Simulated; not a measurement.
Input:

```yaml
crystal:
  periodic: [false, false, false]
  atoms:
    - { symbol: B, position_ang: [0.0, 0.0, 0.0] }
    - { symbol: "N", position_ang: [0.0, 0.0, 1.9] }
    - { symbol: H, position_ang: [-0.877, -0.2713, 2.43] }
    - { symbol: H, position_ang: [0.877, 0.2713, 2.43] }
    - { symbol: H, position_ang: [1.0305, 0.0, -0.595] }
    - { symbol: F, position_ang: [-1.1431, 0.0, -0.66] }
    - { symbol: O, position_ang: [-0.2139, 1.6086, 0.5392] }
    - { symbol: H, position_ang: [-1.1525, 1.9139, 0.3252] }
    - { symbol: H, position_ang: [-0.1432, 1.0772, 1.5734] }
basis:
  gaussian: { orbitals: def2-SVP }
hamiltonian:
  xc: hf
relax:
  f_tol: 0.15
  max_steps: 25
  restrain:
    - { distance: [0, 6], at: 2.61, k: 30.0 }
    - { distance: [8, 1], at: 2.26, k: 30.0 }
    - { distance: [0, 1], at: 1.55, k: 30.0 }
    - { distance: [8, 6], at: 1.01, k: 30.0 }
```

Command:

```bash
$ dft run input.yaml --threads 1 --pin off --max-ram 2048MiB --backend cpu --events-out ev --progress --plain --runs-dir out
```

Hardware: 1 thread of Arm Neoverse V1, with other jobs on the host.

Problem. Roughly how long does this run take, and how much memory?

Solution. 22 s, with a peak of 0.14 GiB, for 13 ionic steps.
